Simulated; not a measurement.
Consider the hydrogenolysis of the Se–C bond: `C[Se]C=S` + H₂ → `C[SeH]` + `C=S`.

Calculated with an electronic-structure code (gas phase, PBE0-D4/def2-TZVP geometries, no zero-point term in ΔE). CCSD(T)/CBS is the MP2 limit (def2-TZVPP, def2-QZVPP) plus CCSD(T) − MP2 in def2-TZVPP, frozen cores. This one scheme is used for every species. Functionals use def2-TZVPP. B3LYP here is the variant with VWN-RPA as its local correlation; programs differ in this. For Se outer-core shells are correlated without core-valence functions, which leaves a few kJ/mol of doubt a bond. Scalar relativity is left out up to krypton. Each species was taken in one conformer, which may not be the lowest.

(1) Is it downhill or uphill in electronic energy at CCSD(T)/CBS, and by how much? (Best estimate.)

(2) What do these levels give: PBE0-D4, B3LYP-D4, r2SCANh-D4, r2SCAN0-D4, RPA@PBE/def2-TZVPP, HF/def2-SVP, CCSD(T)/def2-SVP, SCS-MP2/def2-TZVPP, CCSD/def2-TZVPP, CCSD(T)/def2-TZVPP, HF/def2-QZVPP, MP2/def2-QZVPP? (Estimate.)

Largest T1 diagnostic among the species: 0.016.

Results:

(1) The calculation gave: Downhill: ΔE = -17.4 kJ/mol.

(2) The program gave: PBE0-D4 -8.3, B3LYP-D4 -8.8, r2SCANh-D4 -2.5, r2SCAN0-D4 -9.9, RPA@PBE/def2-TZVPP -21.9, HF/def2-SVP -66.5, CCSD(T)/def2-SVP -36.9, SCS-MP2/def2-TZVPP -16.6, CCSD/def2-TZVPP -31.1, CCSD(T)/def2-TZVPP -20.7, HF/def2-QZVPP -58.4, MP2/def2-QZVPP -2.6 kJ/mol.

From r2SCAN to r2SCAN0 (25 % exact exchange), in def2-TZVPP and without D4, ΔE moves by −13.1 kJ/mol. At CCSD(T), def2-SVP lies −19.6 kJ/mol from the extrapolated value and def2-TZVPP −3.4 kJ/mol. In def2-TZVPP, CCSD(T) changes the Hartree–Fock value by +37.7 kJ/mol (the triples alone add +10.4 kJ/mol) and MP2 changes it by +53.8 kJ/mol.

Wall-clock times of runs on species here (2 to 8 atoms): CCSD(T)/def2-SVP single point (4 runs), 0.1 to 3.9 s each; r2SCAN0-D4/def2-TZVPP single point (4 runs), 0.15 to 4.4 s each; CCSD(T)/def2-TZVPP single point (4 runs), 0.1 to 83 s each; PBE0-D4/def2-TZVP vibrational analysis (4 runs), 0.15 to 94 s each. They ran on 2 to 4 threads of Arm Neoverse V1 (where recorded). Some hosts were shared with other jobs. The program was a development build.
